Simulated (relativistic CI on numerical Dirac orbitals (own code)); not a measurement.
# Energy levels of Rg37+

Method of calculation: Dirac-Coulomb-Breit CI, separate exchange-only KLI orbitals for each configuration, QED by a radiative potential, unscaled Slater integrals (own radial code, finite nucleus).

CI space (outside the closed core [Kr] 4d10 4f14): 5s2.5p6.5d6, 5s2.5p6.5d5.5f, 5s2.5p5.5d7, 5s2.5p4.5d8, 5s2.5p6.5d5.5g, 5s2.5p6.5d5.6s, 5s.5p6.5d7, 5s2.5p6.5d4.5f.6s, 5s2.5p6.5d5.6p, 5s2.5p6.5d4.6s2, 5p6.5d8, 5s2.5p6.5d5.6d, 5s2.5p6.5d5.7s, 5s.5p6.5d6.6s, 5s.5p6.5d5.6s2, 5p6.5d7.6s. Levels of other configurations are missing.

The lowest level is 5s2.5p6.5d6 3F_4, with 42 % of that term; Hund's rules for 5s2.5p6.5d6 give 5D with J = 4, of which the calculation keeps J, while another term leads.

```tsv
No.	Configuration	Term	J	E (cm⁻¹)	%	Next component (%)	Lifetime (s)
1	5s2.5p6.5d6	3F	4	0	42	26 5D	
2	5s2.5p6.5d6	3P	2	18238	37	22 3D	2.28e+02
3	5s2.5p6.5d6	3P	0	66932	58	31 1S	4.39e-01
4	5s2.5p6.5d6	5D	3	274088	56	28 3F	1.92e-06
5	5s2.5p6.5d6	5D	4	277914	46	23 3H	2.18e-06
6	5s2.5p6.5d6	5D	1	285351	42	32 3P	1.67e-06
7	5s2.5p6.5d6	3G	5	302071	62	38 3H	9.62e-06
8	5s2.5p6.5d6	3H	6	305405	64	36 1I	5.86e-03
9	5s2.5p6.5d6	3F	2	315913	46	26 3P	3.35e-06
10	5s2.5p6.5d6	3D	3	321153	34	25 3G	5.50e-06
11	5s2.5p6.5d6	3P	0	339802	57	36 1S	1.08e-04
12	5s2.5p6.5d6	3P	1	354405	72	23 3D	4.40e-06
13	5s2.5p6.5d6	1D	2	359022	27	26 3D	2.38e-05
14	5s2.5p6.5d6	1G	4	359076	48	24 3F	1.05e-04
15	5s2.5p6.5d6	3F	3	360934	57	37 1F	8.93e-06
16	5s2.5p6.5d6	5D	2	563202	66	22 3P	9.38e-07
17	5s2.5p6.5d6	5D	0	568921	66	32 1S	8.41e-07
18	5s2.5p6.5d6	3H	4	582298	42	34 3F	1.20e-06
19	5s2.5p6.5d6	5D	3	586963	35	19 3D	1.26e-06
20	5s2.5p6.5d6	3H	5	596136	62	38 3G	2.03e-06
21	5s2.5p6.5d6	1I	6	608360	64	36 3H	3.49e-06
22	5s2.5p6.5d6	3F	3	610203	44	35 3G	1.83e-06
23	5s2.5p6.5d6	3D	1	610668	51	38 3P	1.48e-06
24	5s2.5p6.5d6	1G	4	622255	48	38 3G	2.48e-06
25	5s2.5p6.5d6	3F	2	623098	35	31 3P	2.17e-06
26	5s2.5p6.5d6	3F	2	652713	64	21 3P	1.39e-06
27	5s2.5p6.5d6	3F	4	668012	61	34 1G	2.24e-06
28	5s2.5p6.5d6	1D	2	707507	73	12 3P	2.57e-06
29	5s2.5p6.5d6	1S	0	752813	78	21 3P	1.94e-06
30	5s2.5p6.5d6	3P	1	871630	58	42 5D	6.01e-07
```

Energies count from the lowest computed level; lifetimes are radiative, by E1, M1, E2, M2 decay to levels of this space only.

The mean weight of the leading LS term, summed over parents, in these 30 levels is 53 %, and that of the leading jj configuration (from the same eigenvectors) 99 %, so jj coupling describes them better and the LS labels are nominal.

At this charge energies of transitions that change n are usually good to better than 1 %, and those within a shell (Δn = 0) to a few per cent. Terms inside the open d or f shell come out 10 to 20 % too wide with unscaled integrals.

LS names give the leading component of a level, which can be under half, so a name can repeat, a term be missing and a line seem to break the LS rules.

The calculation behind this took 1.7 s (wall time) on one thread (processor not recorded).
